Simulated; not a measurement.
Species: He+. Configuration: 1s1.

Calculated with a radial shooting solver on a logarithmic mesh with Libxc functionals: scalar-relativistic Kohn-Sham, B86b exchange with PBE correlation, spin-polarised, spherical densities, point nucleus; open shells are filled with parallel spins first.

Energy parts (Ry):
total: -3.99954
kinetic: 3.98815
electron-nucleus: -7.98704
Hartree: 1.23996
exchange-correlation: -1.24062

Orbitals (lengths in bohr, moments of r in powers of bohr):
orbital,occ.,eigenvalue (Ry),<r^2>,<r>
1s up,1,-3.09930,0.7765,0.7593

The highest occupied level is 1s up at -42.168 eV. For comparison, the ionisation energy in NIST's Atomic Spectra Database is 54.418 eV (theoretical). In exact Kohn-Sham theory the highest level is minus the ionisation energy, but local and semilocal functionals leave it too shallow, through self-interaction and a potential that decays too fast; potentials with the right tail come closer.

Timing: the run behind this took 0.04 s on one thread of AMD EPYC 7R43. The host was shared with other jobs, which can slow a run.
